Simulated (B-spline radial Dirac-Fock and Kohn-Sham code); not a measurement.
How the levels of nobelium move as electrons are removed

Calculated with a radial B-spline solver, using ΔSCF Dirac-Fock with Breit, self-energy and vacuum polarisation, finite nucleus, configuration average. Each ion is free and in its tabulated ground configuration. Electron correlation is not included.

Reference: No¹³⁺, [Xe] 4f14 5d10 5f7 6s2 6p2, with L3 22118.7 eV, M3 5981.2 eV, M5 5014.3 eV, N7 891.2 eV, O6,7 245.8 eV, Kα1 (K-L3) 127348.7 eV, Kβ1 (K-M3) 143486.2 eV, Lα1 (L3-M5) 17104.4 eV. Shifts from it, in eV (a dash: the subshell is empty, belongs to an open shell averaged over j, or its hole state is left out as unreliable):

```csv
ion,configuration,L3,M3,M5,N7,"O6,7",Kα1,Kβ1,Lα1
No¹⁴⁺,[Xe] 4f14 5d10 5f7 6s2 6p1,+23.7,+23.1,+23.2,+22.8,+21.0,+0.81,+1.35,+0.45
No¹⁵⁺,[Xe] 4f14 5d10 5f7 6s2,+47.9,+46.8,+46.9,+46.1,+42.4,+1.66,+2.77,+0.94
No¹⁶⁺,[Xe] 4f14 5d10 5f6 6s2,+79.9,+79.1,+79.3,+77.5,+69.1,+1.13,+1.94,+0.63
No¹⁷⁺,[Xe] 4f14 5d10 5f5 6s2,+113.0,+112.5,+112.7,+109.8,+96.4,+0.57,+1.08,+0.32
No¹⁸⁺,[Xe] 4f14 5d10 5f4 6s2,+147.1,+146.9,+147.1,+143.0,+124.4,-0.02,+0.18,0.00
No¹⁹⁺,[Xe] 4f14 5d10 5f3 6s2,+182.1,+182.2,+182.4,+177.0,+153.0,-0.65,-0.74,-0.31
No²⁰⁺,[Xe] 4f14 5d10 5f2 6s2,+218.1,+218.5,+218.7,+211.9,+182.1,-1.30,-1.69,-0.63
No²¹⁺,[Xe] 4f14 5d10 5f1 6s2,?,?,?,?,?,?,?,?
No²²⁺,[Xe] 4f14 5d10 6s2,+292.9,+293.9,+294.2,+284.0,–,-2.72,-3.66,-1.24
```

Q: Give the missing shifts for No²¹⁺.

A: L3 +255.0, M3 +255.7, M5 +256.0, N7 +247.5, O6,7 +211.9, Kα1 -1.99, Kβ1 -2.66, Lα1 -0.94 (eV).

Over this range L3 (2p3/2) moves by +292.9 eV and Kα1 by -2.7 eV: a line is a difference of two levels that shift in the same direction.
